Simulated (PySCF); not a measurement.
Working with the constants of AtN⁺

PW91 constants of AtN⁺, ²Π (doublet), unpaired electrons π ↑ (PySCF, scalar-relativistic core potentials, basis sets At def2-SVP with ECP60, N def2-SVP; masses 209.9871 and 14.0031 u):

- ωe: 648.3 cm⁻¹
- ωexe: 7.07 cm⁻¹
- Be: 0.3189 cm⁻¹
- αe: 0.00322 cm⁻¹
- D (centrifugal): 3.09e-07 cm⁻¹

(1) Give the vibrational terms G(v) and spacings up to v = 6.

These are scalar-relativistic numbers at best; spin–orbit coupling would shift them, the dissociation energy most. The state was picked by a PBE0 search and need not be the measured ground state.

Answers

(1) G(v) = ωe(v+½) − ωexe(v+½)².

| v | G(v) (cm⁻¹) | G(v) − G(v−1) | Bv (cm⁻¹) |
| --- | --- | --- | --- |
| 0 | 322 |  | 0.3173 |
| 1 | 957 | 634 | 0.3141 |
| 2 | 1577 | 620 | 0.3109 |
| 3 | 2182 | 606 | 0.3076 |
| 4 | 2774 | 592 | 0.3044 |
| 5 | 3352 | 578 | 0.3012 |
| 6 | 3915 | 563 | 0.2980 |
